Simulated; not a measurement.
A geometry optimisation was started from the structure below. WH, multiplicity 2.

```xyz
2

W      0.0007     0.0005    -0.9674
H     -0.0007    -0.0005     0.9674
```
Charge 0, spin multiplicity 2.

Level of theory: B3LYP (VWN5)/def2-TZVP with def2 ECPs, unrestricted.

After 5 energy evaluations the energy has fallen by 7.20 kcal/mol and the intended bonds are there. The end point (C∞v): minimum.

Final geometry:
Bonds (Å): W1–H2 1.690.

At this level the state lies 25.8 kcal/mol above the end found at multiplicity 6. <S²> is 2.44 against 0.75 for a pure state, so the energy is that of a mixture of spin states. Spin–orbit coupling is left out, which matters for heavy atoms. Bonds are judged by distance (1.2 times the sum of covalent radii, 1.32 for bridging hydrogen, 1.5 where pieces are held stiffly; atoms across a flat four-ring of two O, N, S or halogen bridges, and doubly bridged s-block atoms, are not joined).
